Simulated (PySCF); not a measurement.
Someone meant to run MP2/6-31G run with PySCF on C$_{2}$H$_{5}$S (SMILES CC[S]), doublet, at a GFN2-xTB geometry.

Input for PySCF:
```python
from pyscf import gto, scf, mp

mol = gto.Mole()
mol.atom = '''
C     1.48255365    0.65932309   -0.01655837
C    -0.03154429    0.78395239    0.00248490
S    -0.84471660   -0.82371473    0.00823708
H    -0.37104627    1.31200621    0.89543533
H    -0.39297317    1.31674827   -0.87896880
H     1.93395512    1.64948226   -0.01949031
H     1.83064329    0.11841436    0.86042594
H     1.62937818    0.41803700   -0.41624667
'''
mol.basis = '6-31g'
mol.charge = 0
mol.spin = 1
mol.verbose = 5
mol.build()

mf = scf.UHF(mol)
mf.kernel()

pt = mp.MP2(mf)
pt.kernel()
print('E(MP2) = %.10f' % pt.e_tot)
```

What the program printed (banner, timings and long lists left out):

```
PySCF version 2.14.0

[INPUT] verbose = 5
[INPUT] max_memory = 4000
[INPUT] num. atoms = 8
[INPUT] num. electrons = 33
[INPUT] charge = 0
[INPUT] spin (= nelec alpha-beta = 2S) = 1
[INPUT] symmetry False subgroup None
[INPUT] Mole.unit = angstrom
[INPUT] Symbol           X                Y                Z      unit          X                Y                Z       unit  Magmom
[...]
[INPUT] ---------------- BASIS SET ----------------
[INPUT] l, kappa, [nprim/nctr], expnt,             c_1 c_2 ...
[INPUT] S
[...]
                                3301.49           0.01423
                                754.146           0.069696
                                212.711           0.238487
                                67.9896           0.483307
                                23.0515           0.338074
[...]
                                100.71            -0.031693
                                32.1599           -0.113317
                                11.8079           0.05609
                                4.6311            0.592255
                                1.87025           0.455006
[...]
                                0.922167          0.066957
                                0.341287          1.05451
[...]
                                100.71            0.030681
                                32.1599           0.130452
                                11.8079           0.327205
                                4.6311            0.452851
                                1.87025           0.256042
[...]
                                0.922167          0.310263
                                0.341287          0.754483
[...]
[INPUT] H
[...]
                                2.8253937         0.23472695
                                0.6401217         0.81375733
[...]
[INPUT] C
[...]
                                457.36951         0.0140373
                                103.94869         0.0688426
                                29.210155         0.2321844
                                9.286663          0.4679413
                                3.163927          0.362312
[...]
                                1.8812885         -0.1608542
                                0.5442493         1.1434564
[...]
                                1.8812885         0.316424
                                0.5442493         0.7443083
[...]
nuclear repulsion = 102.954495369232
number of shells = 27
number of NR pGTOs = 110
number of NR cGTOs = 41
[...]
  3.02789913e-01  3.18295763e-01  3.65072243e-01  4.01743100e-01
  5.18670170e-01  5.72176854e-01  5.86624606e-01  6.09944302e-01
  6.44126441e-01  7.52349276e-01  8.55508246e-01  8.72406230e-01
  9.07248954e-01  9.66410127e-01  1.18741642e+00  1.20125898e+00
  1.23209783e+00  1.23595624e+00  1.35176834e+00  1.65953379e+00
  3.11880691e+00]
multiplicity <S^2> = 0.75400463  2S+1 = 2.0040006
E1 = -856.5377164838111  E2 = 278.51573857133405  Ecoul = 316.01567775451167  Exc = -37.49993918317762
cycle= 13 E= -475.067482543245  delta_E= -2.54e-10  |g|= 5.61e-06  |ddm|= 3.15e-05
  alpha mo_energy =
[-91.95047662 -11.27857495 -11.27247213  -8.96834507  -6.66324758
  -6.64682832  -6.64270715  -1.12634164  -1.01134163  -0.84757988
  -0.68741691  -0.60855276  -0.58403016  -0.53863248  -0.4661922
  -0.42062444  -0.37224278   0.19993008   0.25260449   0.28004584
   0.30128632   0.31764225   0.36286341   0.39749743   0.49947686
   0.53074275   0.5610098    0.57737837   0.63903957   0.7514528
   0.85480352   0.86918868   0.89836366   0.96785756   1.18412689
   1.19754555   1.23041513   1.23413124   1.35021031   1.65696126
   3.11873382]
  beta  mo_energy =
[-9.19409815e+01 -1.12785481e+01 -1.12744407e+01 -8.95824642e+00
 -6.64040021e+00 -6.63694014e+00 -6.62349086e+00 -1.12032249e+00
 -9.76479779e-01 -7.92066079e-01 -6.81926327e-01 -5.99044907e-01
 -5.74454191e-01 -5.31520832e-01 -4.50151272e-01 -3.41618765e-01
  2.44417506e-02  2.09803163e-01  2.58524082e-01  2.82289456e-01
  3.02789851e-01  3.18295523e-01  3.65071928e-01  4.01742822e-01
  5.18670001e-01  5.72176679e-01  5.86624589e-01  6.09944034e-01
  6.44126046e-01  7.52348925e-01  8.55508125e-01  8.72405952e-01
  9.07248670e-01  9.66409713e-01  1.18741614e+00  1.20125889e+00
  1.23209753e+00  1.23595574e+00  1.35176805e+00  1.65953352e+00
  3.11880592e+00]
multiplicity <S^2> = 0.75400465  2S+1 = 2.0040007
E1 = -856.5377207155667  E2 = 278.5157428029522  Ecoul = 316.015682367061  Exc = -37.499939564108786
Extra cycle  E= -475.067482543382  delta_E= -1.37e-10  |g|= 5.26e-06  |ddm|= 1.6e-05
converged SCF energy = -475.067482543382  <S^2> = 0.75400465  2S+1 = 2.0040007

******** <class 'pyscf.mp.ump2.UMP2'> ********
nocc = (np.int64(17), np.int64(16)), nmo = (41, 41)
transform (ia|jb) incore
E(UMP2) = -475.279515369872  E_corr = -0.212032826490025
E(SCS-UMP2) = -475.2833070495  E_corr = -0.215824506117573
E_corr(same-spin) = -0.0445556373120661
E_corr(oppo-spin) = -0.167477189177959
E(MP2) = -475.2795153699
```

### Question
What went wrong, and how is it mended?

### Answer
Atom 8 was placed far too close to atom 1. The run ends without an error, but with the wrong result: -475.27952 Eh against -476.30581 Eh for the correct input (644.0 kcal/mol). Signs: nuclear repulsion 102.95 Eh in place of 98.63 Eh; MP2 correlation energy -0.2120 Eh in place of -0.2243 Eh. Mend: move it back to a bonding distance.
```diff
 mol.atom = '''
-C     1.48255365    0.65932309   -0.01655837
-C    -0.03154429    0.78395239    0.00248490
-S    -0.84471660   -0.82371473    0.00823708
-H    -0.37104627    1.31200621    0.89543533
-H    -0.39297317    1.31674827   -0.87896880
-H     1.93395512    1.64948226   -0.01949031
-H     1.83064329    0.11841436    0.86042594
-H     1.62937818    0.41803700   -0.41624667
+    C     1.482554    0.659323   -0.016558
+    C    -0.031544    0.783952    0.002485
+    S    -0.844717   -0.823715    0.008237
+    H    -0.371046    1.312006    0.895435
+    H    -0.392973    1.316748   -0.878969
+    H     1.933955    1.649482   -0.019490
+    H     1.830643    0.118414    0.860426
+    H     1.808830    0.123132   -0.904755
 '''
```
